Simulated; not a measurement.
The numbers below are computed, except where a source is named.
All-electron atom: C IV in 1s1.75 2s1 3s0.25 (fractional occupations, a model configuration). Level of theory: non-relativistic Kohn-Sham, exchange-only r2SCAN, spin-polarised, spherical densities, point nucleus; open shells are filled with parallel spins first; meta-GGA in the generalised Kohn-Sham scheme (a radial shooting solver on a logarithmic mesh with Libxc functionals).

X-ray form factor f0, the Fourier transform of the density (f0(0) = 3):

| sin(theta)/lambda (1/angstrom) | f0 (electrons) |
|---|---|
| 0.05 | 2.916 |
| 0.1 | 2.715 |
| 0.15 | 2.489 |
| 0.2 | 2.287 |
| 0.25 | 2.112 |
| 0.3 | 1.954 |
| 0.4 | 1.687 |
| 0.5 | 1.496 |
| 0.6 | 1.365 |
| 0.8 | 1.172 |
| 1 | 0.991 |
| 1.25 | 0.776 |
| 1.5 | 0.592 |
| 2 | 0.337 |

Timing: the run behind this took 0.05 s on one thread (processor not recorded).
